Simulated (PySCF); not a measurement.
From one molecule to another.

First species: C6H9OPS.
InChI=1S/C6H9OPS/c1-3-4-8(9)5-6(2)7/h8H,5H2,1-2H3

Second species: C6H9FO.
SMILES with atom numbers: `[CH3:1][C@H:2]1[O:3][CH2:4][CH:5]=[C:6]1[CH2:7][F:8]` (hydrogens: H9, H10, H11 on C1; H12 on C2; H13, H14 on C4; H15 on C5; H16, H17 on C7)

Levels: PBE0/pcSseg-1 for dipole moment, HOMO energy, LUMO energy and HOMO–LUMO gap; GFN2-xTB for rotational constant A and rotational constant C. Geometries: GFN2-xTB. All species are isolated and taken at one optimised geometry, non-relativistic unless stated. Electronic properties by PySCF.

Dipoles, sizes and rotational constants follow the conformer. The torsions of the flexible species, by atom-mapped SMILES:
- `[CH3:1][C:2]#[C:3][P@H:4](=[S:5])[CH2:6][C:7]([CH3:8])=[O:9]`: C3–P4–C6–C7 -164°, P4–C6–C7–C8 -105°
- `[CH3:1][C@H:2]1[O:3][CH2:4][CH:5]=[C:6]1[CH2:7][F:8]`: C5–C6–C7–F8 -5°

Problem. Which of the two has the higher dipole moment, and by how much?

Solution. The first: 5.08 D against 0.89 D, a difference of 4.19 D.

Problem. Which has the higher HOMO–LUMO gap?

Solution. The second: 7.10 eV against 5.71 eV, a difference of 1.39 eV.

Problem. Which has the higher HOMO energy?

Solution. The first: -6.79 eV against -6.85 eV, a difference of 0.06 eV.

Problem. Which of the two has the higher rotational constant A, and by how much?

Solution. The second: 3.352 GHz against 2.042 GHz, a difference of 1.310 GHz.

Problem. Which of the two has the higher LUMO energy, and by how much?

Solution. The second: 0.25 eV against -1.08 eV, a difference of 1.33 eV.

Problem. Which of the two has the higher rotational constant C, and by how much?

Solution. The second: 1.151 GHz against 0.520 GHz, a difference of 0.631 GHz.

On the first: A dipole of 5.08 D is allowed in C1, and pure rotational transitions are dipole-allowed. In atomic units the dipole is 2.00 e·bohr (1 au = 2.5417 D). GFN2-xTB frequencies show an imaginary mode (35i cm⁻¹), so this geometry is no minimum at that level.

On the second: The dipole matches unit charges of opposite sign 0.18 Å apart (1 e·Å = 4.8032 D).

Timing: of two timed runs behind this (PBE0/pcSseg-1 NMR shielding; inputs of 17 to 18 atoms), the shorter took 24 s of wall time and the longer 1.9 min, on one thread of Arm Neoverse V1 (where recorded). Some hosts were shared with other jobs.
